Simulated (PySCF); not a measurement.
Cost against size for one kind of job: GIAO PBE0/pcSseg-1 NMR shielding, non-relativistic, gas phase (PySCF); work: shieldings, ring-centre shieldings, charges and field gradients. Hardware: an Arm Neoverse V2 with one thread, on a shared host. Times come from a shared host and carry two figures at best.

| species (SMILES) | atoms | electrons | basis functions | SCF cycles | wall time |
| --- | --- | --- | --- | --- | --- |
| [SiH3]O[C@@H]1SC[C@H]1S | 15 | 80 | 180 | 13 | 26 s |
| [H]/N=C1\CC[C@@H](OC)C1 | 19 | 62 | 191 | 14 | 30 s |
| [NH2][Ge@H]1[CH2]C=CC[SiH2]1 | 18 | 88 | 205 | 12 | 40 s |
| C[S@@](=O)Cc1ccccc1 | 20 | 82 | 227 | 15 | ? |
| Cc1cc([SeH])ccc1C#N | 17 | 96 | 229 | 13 | 39 s |
| C=Cc1cc(Cl)oc1C(=O)Br | 15 | 114 | 238 | 14 | 54 s |
| CC[Si](C)(C)O[SiH]1CC1 | 25 | 88 | 247 | 14 | 61 s |

Question: Estimate the withheld figures.

Answer: `C[S@@](=O)Cc1ccccc1`: 38 s.
